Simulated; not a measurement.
All-electron atom: Ra in [Rn] 5f1 7s1 (not the ground configuration). Calculated with a radial shooting solver on a logarithmic mesh with Libxc functionals: Dirac Kohn-Sham, PBE, spin-unpolarised, spherical densities, finite nucleus; open shells fill j = l - 1/2 first; Fermi nuclear charge, rms radius 5.7211 fm.

Normalised radial functions P(r) = r R(r) (large component), r in bohr:

r           5d3/2    6p1/2
0.002908   0.0006   0.0217
0.005011   0.0020   0.0393
0.008633   0.0072   0.0705
0.01487    0.0260   0.1162
0.02562    0.0857   0.1497
0.04415    0.2323   0.0847
0.07606    0.4225  -0.1288
0.131      0.2640  -0.1604
0.2258    -0.4679   0.2445
0.389     -0.3454   0.0054
0.6702     0.9405  -0.4224
1.155      0.9450   0.4805
1.989      0.2123   0.7918
3.427      0.0090   0.2334
5.905      0.0000   0.0133
10.17      0.0000   0.0001
17.53      0.0000   0.0000
30.2       0.0000   0.0000
52.03      0.0000   0.0000

5d3/2: eigenvalue -75.208 eV, 2 radial nodes at r = 0.163, 0.454 bohr, <r> = 0.979 bohr, 90 % of the charge inside 1.44 bohr. 6p1/2: eigenvalue -23.837 eV, 4 radial nodes at r = 0.0564, 0.166, 0.391, 0.909 bohr, <r> = 1.91 bohr, 90 % of the charge inside 2.77 bohr.

Empty levels of this run are not shown, since the potential may be unsettled where no density lies.

Timing: the calculation behind this needed 0.5 s of wall time on one thread (processor not recorded).
